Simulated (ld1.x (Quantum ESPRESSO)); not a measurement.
Cutoff test, carbon (C), PAW

* Element: carbon
* Generator: ld1.x (Quantum ESPRESSO) 7.5
* Type: PAW
* Functional: BP86
* Relativity: non-relativistic
* Frozen core: [He]
* Valence charge: 4
* Reference configuration: 2s2 2p2
* Partial waves: 2s (bound): rcut 1.20, rcutus 1.35 bohr; 2s channel at -0.7 Ry: rcut 1.20, rcutus 1.35 bohr; 2p (bound): rcut 1.80, rcutus 2.50 bohr; 2p channel at 1.55 Ry: rcut 1.80, rcutus 2.50 bohr
* Local potential: all-electron potential smoothed inside 1.80 bohr (lloc = -1)
* Core correction: Bessel-smoothed model core, default radius (core density twice the valence density)
* Augmentation charge: BESSEL, radius 0.90 bohr

The pseudo-atom Hamiltonian at the reference potential is diagonalised in spherical Bessel functions j_l(qr) that vanish at 20 bohr, with q² up to the cutoff. All-electron valence levels (Ry): 2s -1.0176, 2p -0.3956.

Task: How do the lowest levels (Ry) of each channel move with the cutoff, and are there ghosts?

Result:

```csv
cutoff (Ry),s #1,s #2,p #1,d #1,d #2,f #1,Σ f·Δε (mRy)
8,-1.0143,-0.0146,-0.3543,0.0675,0.1727,0.1138,89.3
10,-1.0165,-0.0146,-0.3911,0.0675,0.1727,0.1138,11.1
12,-1.0172,-0.0146,-0.3953,0.0674,0.1727,0.1138,1.6
15,-1.0173,-0.0147,-0.3954,0.0674,0.1727,0.1138,0.9
18,-1.0174,-0.0147,-0.3955,0.0674,0.1727,0.1138,0.6
21,-1.0174,-0.0147,-0.3956,0.0674,0.1727,0.1138,0.5
400,-1.0176,-0.0147,-0.3956,0.0674,0.1727,0.1138,0.0
```

Result: no extra level below or beside the all-electron valence levels (s, p, d, f tested); 10 mRy is reached at 12 Ry and 1 mRy at 15 Ry.

Test run stopped at test 2 of 7 (negative rho).

Timing: the calculation behind this took 2.4 s of wall time on one thread (processor not recorded).
